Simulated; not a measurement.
A set of 12 reactions (redistribution), with CCSD(T)/CBS values in kJ/mol:

```json
{"reaction": "`[InH2][I]` + `[OH][In]([F])[CH2]F` → `F[CH2][InH][I]` + `[OH][InH][F]`", "ΔE": "-5.3"}
{"reaction": "`F[Si](F)(Cl)Cl` + `F[CH2][GaH][SH]` → `F[Si](S)(Cl)Cl` + `F[CH2][GaH][F]`", "ΔE": "95.8"}
{"reaction": "`F[CH]([SiH3])[GaH2]` + `BC(Cl)BO` → `B[CH](Cl)[GaH2]` + `OBC(F)[SiH3]`", "ΔE": "-33.7"}
{"reaction": "`[F][Sb]([F])[Cl]` + `COB(O)OC` → `[OH][Sb]([F])[F]` + `COB(Cl)OC`", "ΔE": "69.1"}
{"reaction": "`C[SiH2][Se][Se]C` + `BC(O)[SiH3]` → `BC(O)[SiH2]C` + `C[Se][Se][SiH3]`", "ΔE": "3.3"}
{"reaction": "`[BH2][Zn][F]` + `N[SiH](Cl)CCl` → `BC[SiH](N)Cl` + `[F][Zn][Cl]`", "ΔE": "-224.5"}
{"reaction": "`B/C=C/O[SiH3]` + `C[SiH2]BS` → `BB[SiH2]C` + `[SiH3]O/C=C\\S`", "ΔE": "185.3"}
{"reaction": "`B[CH2][AlH][OH]` + `[F][Zn][Br]` → `[OH][AlH][Zn][F]` + `BCBr`", "ΔE": "173.1"}
{"reaction": "`N=[CH][AlH][F]` + `CO[CH2][AlH][CH3]` → `CO[CH2][AlH][F]` + `[CH3][AlH][CH]=N`", "ΔE": "-3.6"}
{"reaction": "`OB(F)[NH][AlH2]` + `C[SiH2]O[SiH3]` → `CB(O)F` + `[AlH2][NH][SiH2]O[SiH3]`", "ΔE": "17.1"}
{"reaction": "`C[SiH2][B](C)[AlH2]` + `B[N](C)[GeH3]` → `BN(C)[SiH2]C` + `C[B]([AlH2])[GeH3]`", "ΔE": "-59.3"}
{"reaction": "`FB(S)S` + `[NH2][Ga]([F])[O][SiH3]` → `FB(S)O[SiH3]` + `[NH2][Ga]([F])[SH]`", "ΔE": "-88.5"}
```

Calculated with an electronic-structure code (gas phase, PBE0-D4/def2-TZVP geometries, no zero-point term in ΔE). CCSD(T)/CBS is the MP2 limit (def2-TZVPP, def2-QZVPP) plus CCSD(T) − MP2 in def2-TZVPP, frozen cores. This one scheme is used for every species. Double bonds are as drawn, so ΔE can hold a change between cis and trans. DFT in def2-TZVPP. B3LYP here is the variant with VWN-RPA as its local correlation; programs differ in this. Elements past krypton have def2 core potentials. For Br, Ga, Ge, I, In, Sb, Se outer-core shells are correlated without core-valence functions, which leaves a few kJ/mol of doubt a bond. Scalar relativity is left out up to krypton. One conformer a species, not always the lowest. Close contacts that the SMILES don't draw, and that count in the energies: Ga···Cl 2.52 Å in `B[CH](Cl)[GaH2]`; Br···B 2.32 Å in `BCBr`.

(1) Give the mean, mean absolute and largest difference (level minus CCSD(T)/CBS, kJ/mol) for: PBE0-D4, ωB97M-V, B2PLYP, PBE, PBE0, B3LYP, HF/def2-TZVPP, MP2/def2-TZVPP, CCSD/def2-TZVPP, HF/def2-QZVPP, MP2/def2-QZVPP, SCS-MP2/def2-QZVPP, HF/CBS(def2), CCSD/CBS(def2). (Best estimate.)

The largest T1 diagnostic in the set is 0.017, for `[OH][InH][F]` (customary mark 0.02).

CCSD(T)/CBS is a level of theory with its own doubt, and the functionals carry their triple-zeta basis error, so these figures describe this set and don't rank the functionals.

Results:

(1) Computed: 
```csv
level,mean,mean absolute,largest
PBE0-D4,-0.3,4.6,-13.5
ωB97M-V,-0.2,2.6,9.4
B2PLYP,0.7,3.2,8.4
PBE,-1.0,8.3,-30.8
PBE0,0.0,4.6,-14.0
B3LYP,0.8,5.4,15.1
HF/def2-TZVPP,3.5,9.9,27.2
MP2/def2-TZVPP,0.3,3.2,11.4
CCSD/def2-TZVPP,0.9,1.7,3.1
HF/def2-QZVPP,3.4,10.6,31.8
MP2/def2-QZVPP,0.0,3.0,8.7
SCS-MP2/def2-QZVPP,0.5,2.2,5.6
HF/CBS(def2),3.4,10.7,32.4
CCSD/CBS(def2),0.4,2.1,5.7
```

Wall-clock times of runs on species here (3 to 15 atoms): PBE0-D4/def2-TZVPP single point (48 runs), 0.95 to 13 s each on 2 to 4 threads, plus one NVIDIA H100 GPU for one of the runs; B97M-V/def2-TZVPP single point (35 runs), 2.5 to 25 s each on 2 to 4 threads, plus one NVIDIA H100 GPU for one of the runs; MP2/def2-QZVPP single point (39 runs), 4 to 46 s each on 2 to 4 threads, plus one NVIDIA H100 GPU for 3 of the runs; CCSD(T)/def2-QZVPP single point (5 runs), 8 to 43 s each on one NVIDIA H100 GPU, with 2 threads; PBE0-D4/def2-TZVP vibrational analysis (34 runs), 14 s to 6.1 min each on 2 to 4 threads, plus one NVIDIA H100 GPU for 3 of the runs; CCSD(T)/def2-TZVPP single point (44 runs), 3.3 s to 18 min each on 2 to 4 threads, plus one NVIDIA H100 GPU for 8 of the runs. They ran on various AMD EPYC, Arm Neoverse and Intel Xeon processors (where recorded). Some hosts and some GPUs were shared with other jobs. The program was a development build.
